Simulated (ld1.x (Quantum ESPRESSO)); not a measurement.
## Scattering properties, ultrasoft potential for Ho (Z = 67)

```
Element                 : Ho (Z = 67)
Generator               : ld1.x (Quantum ESPRESSO) 7.5
Type                    : ultrasoft
Functional              : PBE
Relativity              : fully relativistic
Frozen core             : [Kr] 4d10
Valence charge          : 21
Reference configuration : 4f11 5s2 5p6 5d0.5 6s1.5 6p0
Partial waves           : 5s (bound): rcut 2.40, rcutus 2.60 bohr; 6s (bound): rcut 2.40, rcutus 2.60 bohr; 5p (bound): rcut 2.00, rcutus 2.50 bohr; 6p (bound, empty): rcut 2.00, rcutus 2.50 bohr; 5d (bound): rcut 3.25, rcutus 4.50 bohr; 5d channel at 1.95 Ry: rcut 3.25, rcutus 4.50 bohr; 4f (bound): rcut 0.95, rcutus 1.10 bohr; 4f channel at 0.3 Ry: rcut 0.95, rcutus 1.10 bohr
Local potential         : all-electron potential smoothed inside 1.75 bohr (lloc = -1)
Core correction         : none
Augmentation charge     : built from norm-conserving waves at rcut, not smoothed further
```

Open shells are filled in proportion to 2j + 1 (rel_dist='average').

The phase is arctan(r·u′/u) with u = r·R(r), unwrapped; energies in Ry, scanned from -6 to 5 Ry. A pole is an energy at which the radial function vanishes at the test radius. The pseudo phase is shifted by a multiple of π to meet the all-electron one at the reference energy, and phase errors are pseudo minus all-electron; the curves can meet again beyond the range given. Levels narrower than the energy grid can be missing from the lists of poles.

Task: For each channel, where are the poles, and over which energies does the pseudopotential scatter like the atom?

Result:

```
channel  radius (bohr)  reference energy (Ry)  poles, all-electron     poles, pseudo  unbroken range about the reference energy with phases within 0.05 rad  phase error 1 Ry above the reference energy (rad)
      s           4.90                  -0.27           0.03, 2.22  0.28, 2.42, 4.75                                       not even at the reference energy                                             +0.319
   p1/2           4.90                  -0.09           0.46, 2.79  0.53, 1.27, 4.44                                       not even at the reference energy                                             -0.635
   p3/2           4.90                  -0.08           0.56, 2.97        0.76, 4.18                                       not even at the reference energy                                             +0.087
   d3/2           4.90                  -0.07     0.05, 1.54, 4.18       -0.00, 2.78                                       not even at the reference energy                                             +1.402
   d5/2           4.90                  -0.06     0.08, 1.57, 4.23        0.03, 2.80                                       not even at the reference energy                                             +1.480
   f5/2           4.90                  -0.24           1.30, 3.28        1.25, 3.21                                       not even at the reference energy                                             -0.106
   f7/2           4.90                  -0.17           1.30, 3.29        1.25, 3.22                                       not even at the reference energy                                             -0.070
```

A Bessel basis up to 400 Ry misses an occupied level by 0.16 Ry, so cutoffs and ghosts were not judged. Its overlap operator is not positive definite in a basis up to 400 Ry (lowest eigenvalue s -0.14, p1/2 -0.32, p3/2 -0.15), so the file is unfit for use: the generalised eigenproblem breaks down once the basis is large enough, and its test numbers describe a broken file. The potential misses its own reference levels by up to 1.2 eV, so it is not fit for use.

Phases in the f7/2 channel:

```json
{"E (Ry)": "-6.00", "all-electron": "1.489", "pseudo": "1.489"}
{"E (Ry)": "-5.74", "all-electron": "1.487", "pseudo": "1.487"}
{"E (Ry)": "-5.48", "all-electron": "1.486", "pseudo": "1.485"}
{"E (Ry)": "-5.22", "all-electron": "1.484", "pseudo": "1.483"}
{"E (Ry)": "-4.96", "all-electron": "1.481", "pseudo": "1.481"}
{"E (Ry)": "-4.70", "all-electron": "1.479", "pseudo": "1.479"}
{"E (Ry)": "-4.44", "all-electron": "1.476", "pseudo": "1.476"}
{"E (Ry)": "-4.18", "all-electron": "1.474", "pseudo": "1.473"}
{"E (Ry)": "-3.92", "all-electron": "1.471", "pseudo": "1.470"}
{"E (Ry)": "-3.66", "all-electron": "1.468", "pseudo": "1.467"}
{"E (Ry)": "-3.40", "all-electron": "1.464", "pseudo": "1.463"}
{"E (Ry)": "-3.14", "all-electron": "1.460", "pseudo": "1.459"}
{"E (Ry)": "-2.88", "all-electron": "1.455", "pseudo": "1.455"}
{"E (Ry)": "-2.62", "all-electron": "1.450", "pseudo": "1.449"}
{"E (Ry)": "-2.36", "all-electron": "1.445", "pseudo": "1.444"}
{"E (Ry)": "-2.10", "all-electron": "1.438", "pseudo": "1.437"}
{"E (Ry)": "-1.84", "all-electron": "1.430", "pseudo": "1.428"}
{"E (Ry)": "-1.58", "all-electron": "1.420", "pseudo": "1.419"}
{"E (Ry)": "-1.32", "all-electron": "1.409", "pseudo": "1.407"}
{"E (Ry)": "-1.06", "all-electron": "1.394", "pseudo": "1.391"}
{"E (Ry)": "-0.80", "all-electron": "1.374", "pseudo": "1.370"}
{"E (Ry)": "-0.54", "all-electron": "1.347", "pseudo": "1.340"}
{"E (Ry)": "-0.28", "all-electron": "1.300", "pseudo": "1.259"}
{"E (Ry)": "-0.02", "all-electron": "1.241", "pseudo": "1.220"}
{"E (Ry)": "0.24", "all-electron": "1.073", "pseudo": "1.020"}
{"E (Ry)": "0.50", "all-electron": "0.402", "pseudo": "0.123"}
{"E (Ry)": "0.76", "all-electron": "-1.068", "pseudo": "-1.173"}
{"E (Ry)": "1.02", "all-electron": "-1.430", "pseudo": "-1.461"}
{"E (Ry)": "1.28", "all-electron": "-1.562", "pseudo": "-1.581"}
{"E (Ry)": "1.54", "all-electron": "-1.656", "pseudo": "-1.678"}
{"E (Ry)": "1.80", "all-electron": "-1.780", "pseudo": "-1.827"}
{"E (Ry)": "2.06", "all-electron": "-2.187", "pseudo": "-2.527"}
{"E (Ry)": "2.32", "all-electron": "-4.122", "pseudo": "-4.301"}
{"E (Ry)": "2.58", "all-electron": "-4.520", "pseudo": "-4.556"}
{"E (Ry)": "2.84", "all-electron": "-4.626", "pseudo": "-4.643"}
{"E (Ry)": "3.10", "all-electron": "-4.682", "pseudo": "-4.693"}
{"E (Ry)": "3.36", "all-electron": "-4.723", "pseudo": "-4.732"}
{"E (Ry)": "3.62", "all-electron": "-4.761", "pseudo": "-4.771"}
{"E (Ry)": "3.88", "all-electron": "-4.807", "pseudo": "-4.822"}
{"E (Ry)": "4.14", "all-electron": "-4.884", "pseudo": "-4.913"}
{"E (Ry)": "4.40", "all-electron": "-5.098", "pseudo": "-5.222"}
{"E (Ry)": "4.66", "all-electron": "-6.718", "pseudo": "-7.121"}
{"E (Ry)": "4.92", "all-electron": "-7.580", "pseudo": "-7.624"}
```

Run time: the calculation behind this took 2.3 s on one thread (processor not recorded).
